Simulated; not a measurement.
Reactions of CH9BO2Si2 (`CB(O[SiH3])O[SiH3]`).

Calculated with an electronic-structure code (gas phase, PBE0-D4/def2-TZVP geometries, no zero-point term in ΔE). CCSD(T)/CBS adds triple-zeta CCSD(T) − MP2 to the extrapolated MP2 energy (def2 sets, frozen cores). DFT in def2-TZVPP. B3LYP here is the variant with VWN-RPA as its local correlation; programs differ in this. Elements past krypton have def2 core potentials. For In outer-core shells are correlated without core-valence functions, which leaves a few kJ/mol of doubt a bond. Each species was taken in one conformer, which may not be the lowest.

| reaction | PBE-D4 (eV) | B3LYP-D4 (eV) | CCSD/CBS(def2) (eV) | MP2/CBS(def2) (eV) | CCSD(T)/CBS(def2) (eV) |
| --- | --- | --- | --- | --- | --- |
| `CB(O[SiH3])O[SiH3]` + `[CH3][Al]([OH])[OH]` → `[SiH3]OBO[SiH3]` + `C[O][Al]([CH3])[OH]` | 1.02 | 0.98 | 1.04 | 1.10 | 1.05 |
| `CB(O[SiH3])O[SiH3]` + `SB(Cl)Cl` → `[SiH3]OB(S)O[SiH3]` + `CB(Cl)Cl` | 0.03 | 0.00 | -0.01 | 0.02 | 0.00 |
| `CB(O[SiH3])O[SiH3]` + `CCC` → `CB(C)O[SiH3]` + `CCO[SiH3]` | 1.63 | 1.72 | 1.74 | 1.77 | 1.73 |
| `CB(O[SiH3])O[SiH3]` + `BSC(O)O` → `BSC(O)OC` + `[SiH3]OBO[SiH3]` | 0.83 | 0.79 | 0.83 | 0.84 | 0.82 |
| `CB(O[SiH3])O[SiH3]` + `C[NH][InH][F]` → `C[NH][In]([CH3])[F]` + `[SiH3]OBO[SiH3]` | 0.17 | 0.17 | 0.10 | 0.03 | 0.09 |

Largest T1 diagnostic: 0.016, for `C[NH][InH][F]`.

Wall-clock times of runs on species here: PBE0-D4/def2-TZVP vibrational analysis (10 runs), 34 s to 5.7 min each. They ran on 2 to 4 threads of Arm Neoverse V1 or Arm Neoverse V2 (where recorded), plus one NVIDIA H100 GPU for one of the runs. Some shared hosts and GPUs; development build.
